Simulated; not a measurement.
Exchange energies: the exact (Fock) value of the Kohn-Sham orbitals and density-functional approximations, in hartree. Species: Ar [Ar]; Rg [Rn] 5f14 6d10 7s1; Sr [Kr] 5s2; Ra+ [Rn] 7s1. All-electron calculation, non-relativistic Kohn-Sham, r2SCAN, spin-polarised, spherical densities, point nucleus; meta-GGA in the generalised Kohn-Sham scheme. Program: a radial shooting solver on a logarithmic mesh with Libxc functionals. Every spin shell is full or empty, so the densities are truly spherical. Functionals are evaluated on that one density, not self-consistently.

functional	Ar	Rg	Sr	Ra+
exact	-30.1723	-586.990	-101.907	-401.251
LDA	-27.866	-567.59	-96.357	-386.41
PBE	-29.998	-584.87	-101.47	-399.70
PBEsol	-29.145	-577.57	-99.358	-394.10
revPBE	-30.110	-585.25	-101.65	-400.01
PW91	-30.126	-586.98	-101.91	-401.22
AM05	-28.137	-568.43	-96.787	-387.12
B86b	-30.181	-586.62	-101.95	-401.02
G96	-30.187	-589.59	-102.22	-402.93
EV93	-30.458	-583.35	-101.83	-398.88
revTPSS	-30.009	-581.68	-101.05	-397.47
MS2	-30.179	-582.81	-101.43	-398.39
Tao-Mo	-30.107	-582.00	-101.19	-397.73
TASK	-29.289	-577.46	-99.411	-394.04
MVS	-30.125	-587.06	-101.94	-401.38

Time and hardware: 4 timed runs behind this took 0.13 to 0.4 s of wall time each, on one thread of AMD EPYC 7R43. The hosts were shared, so the times are rough.
